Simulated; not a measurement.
The tantalum ion Ta11+, configuration [Kr] 4d9 4f12 5s2 5p3 (not the ground configuration). Calculated with a radial shooting solver on a logarithmic mesh with Libxc functionals: scalar-relativistic Kohn-Sham, r2SCAN, spin-polarised, spherical densities, finite nucleus; open shells are filled with parallel spins first (spin-orbit coupling, left out, can overturn this in heavy ions); meta-GGA in the generalised Kohn-Sham scheme; Fermi nuclear charge, rms radius 5.3507 fm.

Unscreened Slater integrals over Kohn-Sham orbitals (cm^-1). They are taken over the spin-up orbitals.

| integral | value |
|---|---|
| F0(5p,5p) | 181880 |
| F2(5p,5p) | 99517 |
| F0(5p,4f) | 219720 |
| F2(5p,4f) | 74128 |
| G2(5p,4f) | 29107 |
| G4(5p,4f) | 24937 |
| F0(5p,5s) | 189650 |
| G1(5p,5s) | 129440 |
| F0(5p,4d) | 223310 |
| F2(5p,4d) | 69783 |
| G1(5p,4d) | 19826 |
| G3(5p,4d) | 19828 |
| F0(4f,4f) | 355800 |
| F2(4f,4f) | 177090 |
| F4(4f,4f) | 112840 |
| F6(4f,4f) | 81689 |
| F0(4f,5s) | 236240 |
| G3(4f,5s) | 34431 |
| F0(4f,4d) | 368380 |
| F2(4f,4d) | 182200 |
| F4(4f,4d) | 117710 |
| G1(4f,4d) | 210350 |
| G3(4f,4d) | 135380 |
| G5(4f,4d) | 96656 |
| F0(5s,5s) | 199020 |
| F0(5s,4d) | 240620 |
| G2(5s,4d) | 26590 |
| F0(4d,4d) | 385550 |
| F2(4d,4d) | 196620 |
| F4(4d,4d) | 132070 |

Derived for the open shells (J is the average intra-shell exchange parameter used in DFT+U). 4d: Racah B = F2/49 - 5 F4/441 = 2515 cm^-1, C = 35 F4/441 = 10480 cm^-1, C/B = 4.17, F4/F2 = 0.672, J = (F2 + F4)/14 = 23480 cm^-1. 4f: F4/F2 = 0.637, F6/F2 = 0.461, J = (286 F2 + 195 F4 + 250 F6)/6435 = 14460 cm^-1. 5p: J = F2/5 = 19900 cm^-1.

Timing: the calculation behind this took 0.24 s (wall time) on one thread (processor not recorded).
